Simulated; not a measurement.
The nuclear charge of neutral protactinium is varied continuously with 91 electrons held in [Rn] 5f2 6d1 7s2. Calculated with a radial shooting solver on a logarithmic mesh with Libxc functionals: Dirac Kohn-Sham, BLYP, spin-unpolarised, spherical densities, finite nucleus; open shells are shared between the two j in proportion to 2j + 1; Fermi nuclear charge, rms radius 5.6995 fm. By the Hellmann-Feynman theorem dE/dZ = E(electron-nucleus)/Z, the electronic potential at the nucleus (averaged over a nucleus of fixed radius).

Z      E (hartree)  E(electron-nucleus)/Z (hartree)   HOMO  e(HOMO) (eV)  <r> HOMO (bohr)
91     -27287.6640                         -771.469  5f7/2        -1.731            1.665
91.25  -27480.9940                         -775.173  6d5/2        -3.636            3.231
91.5   -27675.2512                         -778.886  6d5/2        -5.399            3.056
91.75  -27870.4379                         -782.609  6d5/2        -7.299            2.915
92     -28066.5567                         -786.343  6d5/2        -9.323            2.796

 No converged solution with all levels bound was reached at Z = 90.75.

Run times: 6 timed runs behind this (1 unconverged or failed) lasted 0.27 to 1.6 s of wall time each (median 0.27 s), on one thread (processor not recorded).
